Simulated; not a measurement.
Values are calculated unless marked as measured or tabulated.
Mean orbital radii <r> (bohr) of the nobelium ion No+, [Rn] 5f14 7s1, at several levels of relativity; Dirac values are averaged over j with weights 2j + 1. Spin-unpolarised spherical Kohn-Sham, PBEsol, point nucleus unless stated (finite: rms radius 5.8989 fm), a radial shooting solver on a logarithmic mesh with Libxc functionals. A level marked "c x" has the speed of light scaled by that factor.

shell       non-rel.   Dirac  Dirac, finite nucleus  Dirac, c x 1.25  change of magnitude, last against first (%)
4p            0.3174  0.2929                 0.2929           0.3023                                        -4.75
4d            0.3101  0.3059                 0.3059           0.3072                                        -0.95
4f            0.2906  0.2952                 0.2951           0.2931                                        +0.89
5s            0.6426  0.5453                 0.5462           0.5839                                        -9.14
5p            0.6641  0.6162                 0.6162           0.6343                                        -4.48
5d            0.7213  0.7178                 0.7177           0.7182                                        -0.43
6s             1.484   1.207                  1.210            1.317                                       -11.25
6p             1.684   1.547                  1.547            1.601                                        -4.96
5f            0.9709   1.062                  1.061            1.021                                        +5.17
7s             4.115   3.392                  3.400            3.706                                        -9.95
6d (empty)     2.785   3.037                  3.035            2.955                                        +6.12
7p (empty)     5.049   4.823                  4.821            4.927                                        -2.42

Timing: 4 timed runs behind this took 0.15 to 0.26 s of wall time each, on one thread (processor not recorded).
